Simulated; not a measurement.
Coupled-cluster diagnostics for Ga₅P₄H₁₆⁻, a cluster cut from zinc blende GaP (hydrogen-capped).

Geometry of the singlet (PBE-D4/def2-SVP):

```
atom   x (Å)   y (Å)   z (Å)
 Ga1  -0.384  -2.938  -0.036
 Ga2   2.774  -0.594  -0.850
 Ga3  -0.875   0.339  -2.415
 Ga4  -2.626   0.532   1.265
 Ga5   0.530   2.880   0.448
  P6   0.607  -1.349  -1.523
  P7  -1.204  -1.404   1.671
  P8   2.107   1.058   0.813
  P9  -1.311   1.619  -0.412
 H10   0.701  -3.871   0.659
 H11  -1.698  -3.575  -0.663
 H12   3.593  -1.720  -0.082
 H13   3.471   0.257  -1.997
 H14  -2.227  -0.361  -2.878
 H15  -0.059   1.248  -3.434
 H16  -3.959  -0.076   0.649
 H17  -2.679   1.362   2.621
 H18   1.203   3.766  -0.687
 H19   0.214   3.513   1.873
 H20   0.920  -2.165  -2.662
 H21  -1.840  -2.195   2.683
 H22  -0.091  -0.984   2.468
 H23   3.307   1.637   1.341
 H24   1.723   0.364   2.006
 H25  -2.198   2.656  -0.856
```

Correlated methods freeze 65 core orbitals; core or outer-core shells of Ga are correlated, in sets that lack core-valence functions.

Task: Estimate the CCSD(T) correlation energy, the shares of MP2 and (T), T1 and the reference's ⟨S²⟩ for: charge -1, singlet, own geometry in def2-SVP; and the rough time on 2 threads of AMD EPYC 7R13 on a shared host and a share (18 GiB) of an NVIDIA H100 80GB HBM3.

Result: 
```json
{"state": "charge -1, singlet, own geometry", "basis": "def2-SVP", "correlation (eV)": "-48.291", "MP2 share (%)": "92.4", "(T) share (%)": "3.5", "T1": "0.013", "⟨S²⟩ (pure)": "0.00 (0.00)", "wall time": "29 s"}
```
Customary marks for T1 are 0.02 (closed shells), 0.045 (open shells) and about 0.05 (3d metals). T1 stays under 0.02 throughout.
